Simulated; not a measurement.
The multiplicity was assumed; other spin states weren't computed. The geometry has Oh symmetry (within 0.05 Å) and had no frequency check at the DFT level, so a distortion to lower symmetry isn't ruled out.

Species: Al8O12 (charge 0, multiplicity 1).

Computed with PBE0-D3(BJ)/def2-SVP. No frequencies were computed at this level.

Input:
```yaml
crystal:
  periodic: [false, false, false]
  atoms:
    - { symbol: Al, position_ang: [1.461099, 1.463217, 1.466193] }
    - { symbol: Al, position_ang: [1.460598, 1.464434, -1.464319] }
    - { symbol: Al, position_ang: [1.462479, -1.464492, 1.461955] }
    - { symbol: Al, position_ang: [1.46026, -1.463322, -1.466643] }
    - { symbol: Al, position_ang: [-1.459401, 1.462361, 1.468871] }
    - { symbol: Al, position_ang: [-1.460608, 1.463831, -1.464307] }
    - { symbol: Al, position_ang: [-1.461998, -1.463429, 1.463868] }
    - { symbol: Al, position_ang: [-1.46234, -1.462568, -1.465569] }
    - { symbol: O, position_ang: [-2.033607, -2.034099, -0.000789] }
    - { symbol: O, position_ang: [-2.035026, 0.001277, -2.037805] }
    - { symbol: O, position_ang: [-2.034374, -0.00104, 2.04008] }
    - { symbol: O, position_ang: [-2.027841, 2.032701, 0.002781] }
    - { symbol: O, position_ang: [-0.001558, -2.038247, -2.042166] }
    - { symbol: O, position_ang: [0.000374, -2.038647, 2.037063] }
    - { symbol: O, position_ang: [-0.000223, 2.039923, -2.041651] }
    - { symbol: O, position_ang: [0.001153, 2.038431, 2.046375] }
    - { symbol: O, position_ang: [2.032786, -2.035976, -0.002982] }
    - { symbol: O, position_ang: [2.033207, 0.000932, -2.037283] }
    - { symbol: O, position_ang: [2.035258, -0.001167, 2.035302] }
    - { symbol: O, position_ang: [2.02986, 2.035878, 0.001025] }
basis:
  gaussian: { orbitals: def2-svp }
hamiltonian:
  xc: pbe0
  dispersion: d3bj
relax:
  max_steps: 150
```

Output:

```
Functional definition: PBE0
2936 factors; integrals over basis functions are off by at most 2.9e-4 eV
mean field evaluation 1: about -77231.6122 eV, gradient 1.8e2 eV
mean field evaluation 2: about -77136.8565 eV, gradient 2.8e2 eV
mean field evaluation 4: about -77287.2410 eV, gradient 4.8e0 eV
mean field evaluation 8: about -77287.3140 eV, gradient 3.8e-1 eV
mean field evaluation 16: about -77287.3142 eV, gradient 1.0e-5 eV
mean field -77287.31421490 eV, -2840.2564101743 hartree, gradient 1.1e-5 eV, S^2 0.000000; 0 other end points of the search recorded, 0 dependent functions left out
reference -77287.31426753 eV, -2840.2564121085 hartree; 100, 100 occupied and 212, 212 virtual orbitals, 2936 factors
relax step   1: F+E_penalty+E_count = -77288.41329802 eV  Δ(F+E_penalty+E_count) = +0.000e0 eV  max|allowed force component| = 5.927e-1 eV/Å  Δτ_max = 0.0000 Å  (29 SCF iters, accepted)
these checks for a lower state are left out or cut short: starts, cluster_reference, orbital_swaps, neighbouring_geometries, increment
2936 factors; integrals over basis functions are off by at most 2.9e-4 eV
mean field -77287.76464234 eV, -2840.2729630775 hartree, gradient 1.3e-5 eV, S^2 0.000000; 0 other end points of the search recorded, 0 dependent functions left out
reference -77287.76469479 eV, -2840.2729650050 hartree; 100, 100 occupied and 212, 212 virtual orbitals, 2936 factors
relax step   2: F+E_penalty+E_count = -77288.83954167 eV  Δ(F+E_penalty+E_count) = -4.262e-1 eV  max|allowed force component| = 2.775e-1 eV/Å  Δτ_max = 0.0444 Å  (29 SCF iters, accepted)
these checks for a lower state are left out or cut short: starts, cluster_reference, orbital_swaps, neighbouring_geometries, increment
2936 factors; integrals over basis functions are off by at most 2.8e-4 eV
mean field -77287.90258935 eV, -2840.2780325368 hartree, gradient 2.3e-5 eV, S^2 0.000000; 0 other end points of the search recorded, 0 dependent functions left out
reference -77287.90264174 eV, -2840.2780344619 hartree; 100, 100 occupied and 212, 212 virtual orbitals, 2936 factors
relax step   3: F+E_penalty+E_count = -77288.95607027 eV  Δ(F+E_penalty+E_count) = -1.165e-1 eV  max|allowed force component| = 2.481e-2 eV/Å  Δτ_max = 0.0354 Å  (29 SCF iters, accepted)
these checks for a lower state are left out or cut short: starts, cluster_reference, orbital_swaps, neighbouring_geometries, increment
2936 factors; integrals over basis functions are off by at most 2.8e-4 eV
mean field evaluation 32: about -77287.8753 eV, gradient 4.2e-1 eV
mean field -77287.90214012 eV, -2840.2780160279 hartree, gradient 2.3e-5 eV, S^2 0.000000; 0 other end points of the search recorded, 0 dependent functions left out
reference -77287.90219251 eV, -2840.2780179532 hartree; 100, 100 occupied and 212, 212 virtual orbitals, 2936 factors
relax step   4: F+E_penalty+E_count = -77288.95650454 eV  Δ(F+E_penalty+E_count) = -4.343e-4 eV  max|allowed force component| = 1.770e-3 eV/Å  Δτ_max = 0.0054 Å  (25 SCF iters, accepted)
2936 factors; integrals over basis functions are off by at most 2.8e-4 eV
mean field -77287.90214012 eV, -2840.2780160279 hartree, gradient 2.3e-5 eV, S^2 0.000000; 1 other end points of the search recorded, 0 dependent functions left out
reference -77287.90219251 eV, -2840.2780179532 hartree; 100, 100 occupied and 212, 212 virtual orbitals, 2936 factors
Total energy: -77288.95655693 eV, -2840.3167651309 hartree
Atom 0 at     1.509191     1.507252     1.509118 Å, force    -0.001610    -0.001620    -0.001751 eV/Å
Atom 1 at     1.507835     1.509522    -1.508222 Å, force    -0.001440    -0.001646     0.001770 eV/Å
Atom 2 at     1.508986    -1.509906     1.506698 Å, force    -0.001487     0.001618    -0.001654 eV/Å
Atom 3 at     1.507658    -1.507708    -1.510201 Å, force    -0.001613     0.001657     0.001663 eV/Å
Atom 4 at    -1.507470     1.507543     1.510548 Å, force     0.001576    -0.001657    -0.001731 eV/Å
Atom 5 at    -1.508727     1.509804    -1.507042 Å, force     0.001407    -0.001598     0.001706 eV/Å
Atom 6 at    -1.508067    -1.509355     1.508140 Å, force     0.001425     0.001646    -0.001759 eV/Å
Atom 7 at    -1.509362    -1.507153    -1.509041 Å, force     0.001585     0.001644     0.001769 eV/Å
Atom 8 at    -2.072867    -2.071888    -0.000620 Å, force    -0.001368    -0.001459     0.000010 eV/Å
Atom 9 at    -2.073224     0.001816    -2.071965 Å, force    -0.001386     0.000035    -0.001163 eV/Å
Atom 10 at    -2.071543    -0.001244     2.073755 Å, force    -0.001346    -0.000011     0.001175 eV/Å
Atom 11 at    -2.071563     2.072416     0.002411 Å, force    -0.001643     0.001533    -0.000028 eV/Å
Atom 12 at    -0.001173    -2.071144    -2.073912 Å, force     0.000031    -0.001362    -0.001383 eV/Å
Atom 13 at     0.000624    -2.074113     2.070899 Å, force     0.000042    -0.001311     0.001326 eV/Å
Atom 14 at    -0.000613     2.074292    -2.071666 Å, force    -0.000006     0.001119    -0.000975 eV/Å
Atom 15 at     0.001183     2.071089     2.074660 Å, force     0.000006     0.001277     0.001073 eV/Å
Atom 16 at     2.072366    -2.072954    -0.002411 Å, force     0.001266    -0.001187     0.000032 eV/Å
Atom 17 at     2.071398     0.001243    -2.073273 Å, force     0.001494     0.000008    -0.001385 eV/Å
Atom 18 at     2.073308    -0.001815     2.071503 Å, force     0.001451    -0.000058     0.001326 eV/Å
Atom 19 at     2.072158     2.072303     0.000620 Å, force     0.001617     0.001372    -0.000020 eV/Å
Dipole moment:     0.000013    -0.000001    -0.000000 e Å
```

Cost: about 9 core-minutes (a rough figure).
